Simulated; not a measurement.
`C[SiH2][SiH](Cl)Cl` + H–F → `F[SiH2][SiH](Cl)Cl` + CH₄ at 298.15 K and 1 bar (ligand exchange at the Si–C bond).

Computed with an electronic-structure code on PBE0-D4/def2-TZVP structures; ΔE is electronic, products minus reactants. CBS: MP2 limit from def2 TZ/QZ plus the TZ coupled-cluster correction, frozen cores. This one scheme is used for every species. One conformer a species, not always the lowest.

| species | CCSD(T)/CBS energy (Eh) | H − E (kJ/mol) | S (J/(mol·K)) |
| --- | --- | --- | --- |
| `C[SiH2][SiH](Cl)Cl` | -1539.48961 | 199.6 | 393.9 |
| H–F | -100.39570 | 33.5 | 173.6 |
| `F[SiH2][SiH](Cl)Cl` | -1599.46845 | 108.2 | 378.4 |
| CH₄ | -40.46206 | 127.4 | 186.2 |

H − E and S are ideal-gas, rigid-rotor, harmonic terms from PBE0-D4/def2-TZVP, for one conformer and one mirror image of each species. 1 Eh = 2625.50 kJ/mol, R = 8.31446 J/(mol·K).

Problem. By hand: ΔE, ΔH, ΔS and ΔG.

Solution. ΔE = (-1599.46845) + (-40.46206) − (-1539.48961) − (-100.39570) = -0.04520 Eh = -118.7 kJ/mol. Δ(H − E) = 108.2 + 127.4 − 199.6 − 33.5 = 2.5, so ΔH = -116.2 kJ/mol. ΔS = 378.4 + 186.2 − 393.9 − 173.6 = -2.9 J/(mol·K). ΔG = -116.2 − 298.15 × (-2.9)/1000 = -115.3 kJ/mol.

Problem. By hand: the equilibrium constant, and the temperature at which ΔG would vanish if ΔH and ΔS stayed fixed.

Solution. log₁₀ K = −ΔG/(RT ln 10) = 20.2. ΔG = 0 at ΔH/ΔS = 40069 K, far beyond where these terms or the molecules hold.

The number of gas molecules stays the same, so ΔS is small and ΔH decides. A doubt of 5 kJ/mol in ΔE shifts log₁₀ K by 0.9 here. Other conformers and mirror images would add mixing entropy, several J/(mol·K) or more a flexible species. Modes under 60 cm⁻¹, often nearly free rotors, make the harmonic entropy too high. These are equilibria of isolated gas molecules and say nothing of rates. Largest T1 diagnostic: 0.011 (customary marks: 0.02 for closed shells, 0.045 for open ones).

Wall times of runs on species here (2 to 11 atoms): PBE0-D4/def2-TZVP relaxation (4 runs), 0.76 to 28 s each; PBE0-D4/def2-TZVP vibrational analysis (4 runs), 1.2 s to 1.8 min each. They ran on 2 to 4 threads of Intel Xeon at 2.6 GHz (where recorded). Some hosts were shared, and the program was a development build.
